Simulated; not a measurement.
All-electron atom: Ce6+ in [Kr] 4d10 5s2 5p(1/2: 1, 3/2: 3).

Calculated with a radial shooting solver on a logarithmic mesh with Libxc functionals: Dirac Kohn-Sham, BLYP, spin-unpolarised, spherical densities, finite nucleus; Fermi nuclear charge, rms radius 4.8771 fm.

Energy parts (Ry):
part                       energy
total                 -17714.7470
kinetic                19005.9976
electron-nucleus      -42853.6885
Hartree                 6549.3894
exchange-correlation    -416.4455

Orbitals (lengths in bohr, moments of r in powers of bohr; <r^-3> diverges for s and p1/2):
| orbital | occ. | eigenvalue (Ry) | <r^-3> | <r> | <r^2> | <1/r> | small-component weight |
|---|---|---|---|---|---|---|---|
| 1s1/2 | 2 | -2963.048 | - | 0.02457 | 0.0008208 | 63.34 | 4.61e-02 |
| 2s1/2 | 2 | -479.0665 | - | 0.1047 | 0.01300 | 14.93 | 1.00e-02 |
| 2p1/2 | 2 | -452.6757 | - | 0.08794 | 0.009533 | 14.92 | 1.00e-02 |
| 2p3/2 | 4 | -419.8408 | 7088 | 0.09415 | 0.01079 | 13.51 | 9.44e-03 |
| 3s1/2 | 2 | -107.6979 | - | 0.2783 | 0.08865 | 5.388 | 3.06e-03 |
| 3p1/2 | 2 | -96.51549 | - | 0.2681 | 0.08353 | 5.301 | 3.01e-03 |
| 3p3/2 | 4 | -90.06417 | 1430 | 0.2802 | 0.09106 | 4.951 | 2.84e-03 |
| 3d3/2 | 4 | -70.49222 | 234.5 | 0.2513 | 0.07457 | 4.816 | 2.72e-03 |
| 3d5/2 | 6 | -69.10707 | 213.2 | 0.2552 | 0.07670 | 4.728 | 2.67e-03 |
| 4s1/2 | 2 | -26.24775 | - | 0.6346 | 0.4543 | 2.245 | 9.56e-04 |
| 4p1/2 | 2 | -22.08057 | - | 0.6523 | 0.4836 | 2.143 | 8.91e-04 |
| 4p3/2 | 4 | -20.67292 | 313.4 | 0.6789 | 0.5235 | 2.029 | 8.38e-04 |
| 4d3/2 | 4 | -13.80998 | 43.19 | 0.7283 | 0.6135 | 1.821 | 6.99e-04 |
| 4d5/2 | 6 | -13.55960 | 38.95 | 0.7374 | 0.6287 | 1.793 | 6.85e-04 |
| 5s1/2 | 2 | -7.85640 | - | 1.415 | 2.233 | 0.9483 | 2.53e-04 |
| 5p1/2 | 1 | -6.57377 | - | 1.530 | 2.618 | 0.8693 | 2.19e-04 |
| 5p3/2 | 3 | -6.30283 | 60.65 | 1.585 | 2.808 | 0.8330 | 2.07e-04 |

The highest occupied level is 5p3/2 at -85.754 eV. Summed over all electrons, <r^2> = 27.26 bohr^2, which gives a Langevin (diamagnetic) susceptibility term of -21.6 x 10^-6 cm^3/mol.

The calculation behind this took 0.14 s on one thread (processor not recorded).
